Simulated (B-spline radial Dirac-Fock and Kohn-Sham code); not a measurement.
Hs⁵⁺: input and output of one calculation

ΔSCF core binding energies without Breit or QED terms, calculated with an atomic code on a B-spline grid. Keys: rel is the Hamiltonian (dirac, or spin-free x2c and nr, where L3 and M5 stand for the whole 2p and 3d shells), method is hf or an exchange,correlation pair (spin-unpolarised, also for the hole states), nuc the nuclear model, radius_factor scales its radius, rmax is the box in bohr, h the logarithmic mesh step, order the B-spline order, points the quadrature points per cell, c_factor scales the speed of light, and damp, ndamp, maxit and tol steer the iteration. The run stops when the commutator error falls below 10·tol·max(1, Z/10), or the numerical noise floor, and the energy has settled to about 1e-8 Ha; the virial ratio is −V/T.

Input (task.json):

```json
{"items": [{"Z": 108, "q": 5, "cfg": [[1, 0, 2], [2, 0, 2], [2, 1, 6], [3, 0, 2], [3, 1, 6], [3, 2, 10], [4, 0, 2], [4, 1, 6], [4, 2, 10], [4, 3, 14], [5, 0, 2], [5, 1, 6], [5, 2, 10], [5, 3, 14], [6, 0, 2], [6, 1, 6], [6, 2, 3]], "A": 269, "rrms": 5.9666, "do": "settings", "holes": ["K", "L3", "M5"],
  "settings": [{"rel": "dirac", "method": "hf", "nuc": "fermi", "radius_factor": 1.0, "rmax": 45.0, "h": 0.3, "order": 8, "points": 10, "c_factor": 1.0, "maxit": 60, "damp": 0.5, "ndamp": 3, "tol": 1e-08}]}]}
```

Command: `python xray2_run.py task.json out`

Ground-state iterations:

```
iter   energy (Ha)        error
   1   -42821.07205826  7.50e+00
   2   -42831.08622664  3.54e-01
   3   -42832.43000112  1.67e-01
   4   -42832.52151562  6.93e-02
   5   -42832.53386378  1.57e-02
   6   -42832.53485393  1.72e-03
   7   -42832.53487070  8.47e-04
   8   -42832.53487973  8.69e-05
   9   -42832.53487979  2.33e-06
  10   -42832.53487979  4.25e-07
```

The ground state converged in 10 iterations, with total energy -42832.53488 Ha, virial ratio 1.72911 and highest orbital energy -61.20 eV. ΔSCF binding energies: K (1s) 174416.4 eV, L3 (2p3/2) 25157.2 eV, M5 (3d5/2) 5659.1 eV.
